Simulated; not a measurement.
Q: All-electron atom: Lr87+ in [Ne] 3s2 3p4. Method: scalar-relativistic Kohn-Sham, PBEsol, spin-polarised, spherical densities, finite nucleus; open shells are filled with parallel spins first (spin-orbit coupling, left out, can overturn this in heavy ions); Fermi nuclear charge, rms radius 5.95 fm (estimated from 0.836 A^(1/3) + 0.57 fm); computed with a radial shooting solver on a logarithmic mesh with Libxc functionals. Some entries of the table are withheld. Estimate them.

orbital,occ.,eigenvalue (eV),r(max) (bohr)
1s up,1,-162385.3,0.006494
1s down,1,-162373.3,0.006494
2s up,1,-38475.24,0.04001
2s down,1,-38466.46,0.04001
2p up,3,-32238.45,0.03544
2p down,3,-32226.60,0.03545
3s up,1,(1),0.1109
3s down,1,(2),0.1108
3p up,3,-13483.57,(3)
3p down,1,-13451.89,(4)
3d up,0,-12445.35,0.09270
3d down,0,-12418.29,0.09257
4s up,0,-8007.574,0.2240
4s down,0,-7995.075,0.2242

A: 
(1) 3s up eigenvalue (eV): -15257.53
(2) 3s down eigenvalue (eV): -15225.53
(3) 3p up r(max) (bohr): 0.1149
(4) 3p down r(max) (bohr): 0.1149

Time and hardware: the run behind this took 0.12 s (wall time) on one thread (processor not recorded).
